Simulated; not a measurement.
Values are calculated unless marked as measured or tabulated.
Minus the highest occupied eigenvalue as an estimate of the ionisation energy, Pu60+ to Pu79+. The LB94 potential has the -1/r tail that LDA and GGA lack but no energy functional. Code: a radial shooting solver on a logarithmic mesh with Libxc functionals. Model: non-relativistic Kohn-Sham, LB94 model potential, spin-polarised, spherical densities, point nucleus; open shells are filled with parallel spins first (spin-orbit coupling, left out, can overturn this in heavy ions); relativity is left out, which matters for an element this heavy.

| species | configuration | HOMO | -e(HOMO) (eV) | <r> (bohr) | IE, NIST (eV) | kind |
|---|---|---|---|---|---|---|
| Pu60+ | [Ar] 3d10 4s2 4p4 | 4p down | 3906.1 | 0.308 | 3993 | theory |
| Pu61+ | [Ar] 3d10 4s2 4p3 | 4p up | 3988.8 | 0.307 | 4068 | theory |
| Pu62+ | [Ar] 3d10 4s2 4p2 | 4p up | 4064.6 | 0.306 | 4496 | theory |
| Pu63+ | [Ar] 3d10 4s2 4p1 | 4p up | 4140.9 | 0.304 | 4585 | theory |
| Pu64+ | [Ar] 3d10 4s2 | 4s | 4335.2 | 0.309 | 4807 | theory |
| Pu65+ | [Ar] 3d10 4s1 | 4s up | 4413.0 | 0.308 | 4890 | theory |
| Pu66+ | [Ar] 3d10 | 3d | 7821.6 | 0.133 | 7830 | theory |
| Pu67+ | [Ar] 3d9 | 3d down | 7992.7 | 0.132 | 7990 | theory |
| Pu68+ | [Ar] 3d8 | 3d down | 8164.9 | 0.131 | 8170 | theory |
| Pu69+ | [Ar] 3d7 | 3d down | 8337.9 | 0.131 | 8360 | theory |
| Pu70+ | [Ar] 3d6 | 3d down | 8511.7 | 0.130 | 8540 | theory |
| Pu71+ | [Ar] 3d5 | 3d up | 8724.0 | 0.129 | 8710 | theory |
| Pu72+ | [Ar] 3d4 | 3d up | 8902.8 | 0.128 | 9130 | theory |
| Pu73+ | [Ar] 3d3 | 3d up | 9082.6 | 0.128 | 9310 | theory |
| Pu74+ | [Ar] 3d2 | 3d up | 9263.2 | 0.127 | 9520 | theory |
| Pu75+ | [Ar] 3d1 | 3d up | 9444.5 | 0.126 | 9700 | theory |
| Pu76+ | [Ar] | 3p | 9939.9 | 0.147 | 10230 | theory |
| Pu77+ | [Ne] 3s2 3p5 | 3p down | 10096.0 | 0.147 | 10390 | theory |
| Pu78+ | [Ne] 3s2 3p4 | 3p down | 10252.1 | 0.146 | 10570 | theory |
| Pu79+ | [Ne] 3s2 3p3 | 3p up | 10434.5 | 0.146 | 10730 | theory |

Reference values: NIST Atomic Spectra Database (exp. = measured, semi-emp. = semi-empirical, theory = theoretical value adopted there). Relativity is left out here, which matters for elements this heavy. Open shells are spherical and high-spin; term and fine-structure splittings are not resolved. For the highly charged ions the gap to NIST does not measure LB94 alone. Relativity, which these runs lack, binds the s electron of Pu65+ more strongly by about 280 eV (Dirac minus Schroedinger energy of a one-electron ion with the same level; inner penetration adds to it), while NIST minus -e(HOMO) is 476.95 eV. Steps in the NIST column where removal passes from j = l + 1/2 to j = l - 1/2 have no counterpart in these runs.

Timing: 20 timed runs behind this took 0.17 to 0.28 s of wall time each (median 0.21 s), on one thread (processor not recorded).
